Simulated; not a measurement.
Consider the ligand exchange at a Te–C bond: `BNC[TeH]` + PH₃ → `P[TeH]` + `BNC`.

Calculated with an electronic-structure code (gas phase, PBE0-D4/def2-TZVP geometries, no zero-point term in ΔE). CBS: MP2 limit from def2 TZ/QZ plus the TZ coupled-cluster correction, frozen cores. This one scheme is used for every species. Functionals use def2-TZVPP. B3LYP here is the variant with VWN-RPA as its local correlation; programs differ in this. def2 core potentials past Kr. For Te outer-core shells are correlated without core-valence functions, which leaves a few kJ/mol of doubt a bond. Each species was taken in one conformer, which may not be the lowest.

(1) Is it downhill or uphill in electronic energy at CCSD(T)/CBS, and by how much? (Estimate.)

(2) What do these levels give: PBE-D4, r2SCAN-D4, PBE0-D4, B3LYP-D4, B2PLYP, PBE, r2SCAN, SCS-MP2/def2-TZVPP, CCSD/def2-TZVPP, MP2/def2-QZVPP, SCS-MP2/def2-QZVPP, HF/CBS(def2)? (Best estimate.)

Largest T1 diagnostic among the species: 0.013.

Answers

(1) The calculation gave: Downhill: ΔE = -63.4 kJ/mol.

(2) The calculation gave: PBE-D4 -66.5, r2SCAN-D4 -67.2, PBE0-D4 -69.5, B3LYP-D4 -65.2, B2PLYP -65.4, PBE -68.9, r2SCAN -68.0, SCS-MP2/def2-TZVPP -59.6, CCSD/def2-TZVPP -60.1, MP2/def2-QZVPP -62.8, SCS-MP2/def2-QZVPP -62.7, HF/CBS(def2) -73.6 kJ/mol.

In def2-TZVPP, CCSD(T) changes the Hartree–Fock value by +15.0 kJ/mol (the triples alone add +2.0 kJ/mol) and MP2 changes it by +13.5 kJ/mol. The D4 term adds +3.8 kJ/mol with B3LYP and +2.3 kJ/mol with PBE0; it sums over pairs of atoms, weighted by their polarisabilities, and B3LYP, whose exchange is more repulsive, gets the larger term.

Wall-clock times of runs on species here (4 to 10 atoms): PBE0-D4/def2-TZVPP single point (4 runs), 0.65 to 2.6 s each; r2SCAN-D4/def2-TZVPP single point (4 runs), 1.5 to 4.5 s each; PBE0-D4/def2-TZVP relaxation (4 runs), 2.5 to 33 s each; PBE0-D4/def2-TZVP vibrational analysis (3 runs), 8.5 to 35 s each. They ran on 2 to 4 threads of Arm Neoverse V1 or Arm Neoverse V2 (where recorded). Some hosts were shared, and the program was a development build.
